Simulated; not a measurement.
Final energies of AuCl in kcal/mol relative to the state "singlet", each level at its own relaxed geometry (unnamed code in def2-TZVP with def2 ECPs; correlated levels with the program's default frozen cores; open shells unrestricted; singlets unrestricted at PBE, unrestricted at r2SCAN, unrestricted at B3LYP (VWN5), unrestricted at PBE0, unrestricted at CCSD(T)). Multiplicity 5 is not shown (unconverged, doubtful, dissociated or too high). A few starts can't show that the lowest structure is among them.

The multiplicity alone is fixed; the levels may sit in different spatial states of the open shells.

CCSD(T) started from a stationary point reached with PBE0/def2-TZVP with def2 ECPs, and so inherits that basin.

The structure taken as zero, at frozen-core CCSD(T)/def2-TZVP with def2 ECPs:

```xyz
2

Au    -0.6903    -0.5819    -0.6527
Cl     0.6903     0.5819     0.6527
```
Charge 0, spin multiplicity 1.

```tsv
state	ends at CCSD(T) as	PBE	r2SCAN	B3LYP (VWN5)	PBE0	CCSD(T)
triplet	bonds of the start (C∞v)	45.4	45.0	48.3	50.8	(withheld)
singlet	bonds of the start (C∞v)	0.0	0.0	0.0	0.0	0.0
```

Task: Estimate the withheld CCSD(T) energies.

Result: 
- triplet, CCSD(T): 53.7

Frozen orbitals beyond the core potentials: 5. Spin–orbit coupling is left out, which matters for heavy atoms.
